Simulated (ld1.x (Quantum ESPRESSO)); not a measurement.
# carbon (C) ultrasoft: all-electron and pseudo phase curves

- Element: carbon
- Generator: ld1.x (Quantum ESPRESSO) 7.5
- Type: ultrasoft
- Functional: PBE
- Relativity: non-relativistic
- Frozen core: [He]
- Valence charge: 4
- Reference configuration: 2s2 2p2
- Partial waves: 2s (bound): rcut 1.15, rcutus 1.45 bohr; 2s channel at -0.55 Ry: rcut 1.15, rcutus 1.45 bohr; 2p (bound): rcut 1.40, rcutus 1.80 bohr; 2p channel at 1.85 Ry: rcut 1.40, rcutus 1.80 bohr; 3d channel at 0.05 Ry: rcut 1.70, rcutus 2.38 bohr; 3d channel at 0.55 Ry: rcut 1.70, rcutus 2.38 bohr
- Local potential: all-electron potential smoothed inside 1.60 bohr (lloc = -1)
- Core correction: Bessel-smoothed model core, default radius (core density twice the valence density)
- Augmentation charge: built from norm-conserving waves at rcut, not smoothed further

The phase is arctan(r·u′/u) with u = r·R(r), unwrapped; energies in Ry, scanned from -3 to 5 Ry. A pole is an energy at which the radial function vanishes at the test radius. The pseudo phase is shifted by a multiple of π to meet the all-electron one at the reference energy, and phase errors are pseudo minus all-electron; the curves can meet again beyond the range given. Levels narrower than the energy grid can be missing from the lists of poles.

Q: For each channel, where are the poles, and over which energies does the pseudopotential scatter like the atom?

A:

| channel | radius (bohr) | reference energy (Ry) | poles, all-electron | poles, pseudo | unbroken range about the reference energy with phases within 0.05 rad | phase error 1 Ry above the reference energy (rad) |
| --- | --- | --- | --- | --- | --- | --- |
| s | 2.59 | -1.01 | -0.66, 4.96 | -0.66, 4.95 | the whole range | +0.000 |
| p | 2.59 | -0.39 | 0.02, 4.71 | 0.03, 4.19 | below 2.2 | +0.004 |
| d | 2.59 | 0.05 | 3.16 | 3.19 | below 4.8 | +0.000 |

The ghost test of this file was not conclusive. Its overlap operator is not positive definite in a basis up to 400 Ry (lowest eigenvalue d -0.21), so the file is unfit for use: the generalised eigenproblem breaks down once the basis is large enough, and its test numbers describe a broken file.

Phases in the p channel:

| E (Ry) | all-electron | pseudo |
| --- | --- | --- |
| -3.00 | 1.337 | 1.337 |
| -2.76 | 1.325 | 1.325 |
| -2.52 | 1.311 | 1.312 |
| -2.28 | 1.294 | 1.295 |
| -2.04 | 1.274 | 1.274 |
| -1.80 | 1.247 | 1.248 |
| -1.56 | 1.211 | 1.212 |
| -1.32 | 1.158 | 1.159 |
| -1.08 | 1.067 | 1.069 |
| -0.84 | 0.875 | 0.877 |
| -0.60 | 0.248 | 0.250 |
| -0.36 | -1.014 | -1.014 |
| -0.12 | -1.460 | -1.459 |
| 0.12 | -1.625 | -1.623 |
| 0.36 | -1.721 | -1.718 |
| 0.60 | -1.798 | -1.794 |
| 0.84 | -1.875 | -1.870 |
| 1.08 | -1.967 | -1.960 |
| 1.32 | -2.094 | -2.084 |
| 1.56 | -2.295 | -2.285 |
| 1.80 | -2.654 | -2.652 |
| 2.04 | -3.234 | -3.264 |
| 2.28 | -3.796 | -3.847 |
| 2.52 | -4.131 | -4.180 |
| 2.76 | -4.317 | -4.361 |
| 3.00 | -4.430 | -4.471 |
| 3.24 | -4.506 | -4.546 |
| 3.48 | -4.560 | -4.601 |
| 3.72 | -4.602 | -4.644 |
| 3.96 | -4.636 | -4.681 |
| 4.20 | -4.664 | -4.714 |
| 4.44 | -4.688 | -4.745 |
| 4.68 | -4.710 | -4.777 |
| 4.92 | -4.731 | -4.811 |

The calculation behind this took 1 s (wall time) on one thread (processor not recorded).
